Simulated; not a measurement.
Ne3+, configuration [He] 2s1.5 2p3 3p0.5 (fractional occupations, a model configuration).

Method: non-relativistic Kohn-Sham, B86b exchange with PBE correlation, spin-polarised, spherical densities, point nucleus; open shells are filled with parallel spins first; computed with a radial shooting solver on a logarithmic mesh with Libxc functionals.

Energy parts (eV):
part                     energy
total                 -3344.609
kinetic                3340.487
electron-nucleus      -7527.290
Hartree                1127.164
exchange-correlation   -284.970

Orbitals (lengths in bohr, moments of r in powers of bohr; r(max) is where P^2 peaks):
| orbital | occ. | eigenvalue (eV) | <r> | <1/r> | r(max) |
|---|---|---|---|---|---|
| 1s up | 1 | -924.9589 | 0.1582 | 9.605 | 0.1028 |
| 1s down | 1 | -920.4646 | 0.1576 | 9.629 | 0.1027 |
| 2s up | 1 | -113.7020 | 0.7770 | 1.880 | 0.6371 |
| 2s down | 0.5 | -102.2846 | 0.7994 | 1.824 | 0.6466 |
| 2p up | 3 | -91.5862 | 0.7261 | 1.785 | 0.5477 |
| 2p down | 0 | -79.9701 | 0.7553 | 1.736 | 0.5572 |
| 3s up | 0 | -31.7428 | 2.267 | 0.6170 | 2.047 |
| 3p up | 0.5 | -26.5871 | 2.409 | 0.5669 | 2.163 |
| 3d up | 0 | -20.3188 | 2.478 | 0.4852 | 2.085 |

The highest occupied level is 3p up at -26.587 eV. The configuration is held as typed, so some empty levels lie below it. The spin density at the nucleus is 10.38 e/bohr^3 (1s -1.37, 2s 11.75), a Fermi contact field of 544 T. The density falls to 0.001 e/bohr^3 at r = 3.19 bohr. Summed over all electrons, <r^2> = 6.454 bohr^2, which gives a Langevin (diamagnetic) susceptibility term of -5.11 x 10^-6 cm^3/mol. Spin moment in Bohr magnetons: 4.

The calculation behind this took 0.13 s of wall time on one thread (processor not recorded).
